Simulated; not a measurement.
Consider the redistribution: `C[O][Ti]([SH])([Cl])[Cl]` + `N[Si](N)(N)F` → `C[O][Ti]([F])([SH])[Cl]` + `N[Si](N)(N)Cl`.

Gas-phase electronic energies from the program, PBE0-D4/def2-TZVP geometries. CCSD(T)/CBS is the MP2 limit (def2-TZVPP, def2-QZVPP) plus CCSD(T) − MP2 in def2-TZVPP, frozen cores. Functionals use def2-TZVPP. B3LYP here is the variant with VWN-RPA as its local correlation; programs differ in this. For Ti outer-core shells are correlated without core-valence functions, which leaves a few kJ/mol of doubt a bond. Scalar relativity is left out up to krypton. Each species was taken in one conformer, which may not be the lowest.

CCSD(T)/CBS gives +44.1 kJ/mol.

(1) Another level gave +24.3 kJ/mol. Which?
A. B2PLYP/def2-TZVPP
B. PBE-D4/def2-TZVPP
C. B3LYP/def2-TZVPP
D. MP2/def2-TZVPP

Largest T1 diagnostic among the species: 0.025, so the coupled-cluster value is less sure than usual.

Answers

(1) B. PBE-D4 24.3, B2PLYP 43.1, B3LYP 35.1, MP2/def2-TZVPP 50.1 kJ/mol.

From PBE to PBE0 (25 % exact exchange), in def2-TZVPP and without D4, ΔE moves by +5.6 kJ/mol.

CCSD(T)/CBS has its own doubt, a few kJ/mol and more with outer-core shells, so smaller differences from it don't rank the levels.

Wall times of runs on species here: PBE0-D4/def2-TZVP vibrational analysis (2 runs), 2.2 to 3.6 min each. They ran on 4 threads of Arm Neoverse N1 or Arm Neoverse V2. Shared hosts; development build.
